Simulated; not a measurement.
Consider the redistribution: `C[O][Al]([OH])[O][SiH3]` + `BC(O)O` → `[OH][Al]([OH])[O][SiH3]` + `BC(O)OC`.

Computed with an electronic-structure code on PBE0-D4/def2-TZVP structures; ΔE is electronic, products minus reactants. CCSD(T)/CBS is the MP2 limit (def2-TZVPP, def2-QZVPP) plus CCSD(T) − MP2 in def2-TZVPP, frozen cores. This one scheme is used for every species. Functionals use def2-TZVPP. Each species was taken in one conformer, which may not be the lowest. Close contacts that the SMILES don't draw, and that count in the energies: O···B 1.66 Å in `BC(O)O`; O···B 1.65 Å in `BC(O)OC`.

```tsv
level	ΔE (kcal/mol)
PBE-D4	-5.1
ωB97M-V	-5.2
MP2/def2-TZVPP	-6.0
SCS-MP2/def2-TZVPP	-5.5
```

Q: What does CCSD(T)/CBS give? (Best estimate.)

A: The calculation gave: -5.7 kcal/mol. The listed levels differ from it by 0.6, 0.5, -0.3, 0.2 kcal/mol.

Largest T1 diagnostic among the species: 0.013.

In def2-TZVPP, CCSD(T) changes the Hartree–Fock value by −1.7 kcal/mol (the triples alone add −0.4 kcal/mol) and MP2 changes it by −2.1 kcal/mol.

CCSD(T)/CBS has its own doubt, a few kJ/mol and more with outer-core shells, so smaller differences from it don't rank the levels.

Wall times of runs on species here: PBE0-D4/def2-TZVP vibrational analysis (3 runs), 93 s to 2.4 min each. They ran on 2 to 4 threads of AMD EPYC 7R13 or Arm Neoverse V1 (where recorded), plus one NVIDIA H100 GPU for one of the runs. Some shared hosts and GPUs; development build.
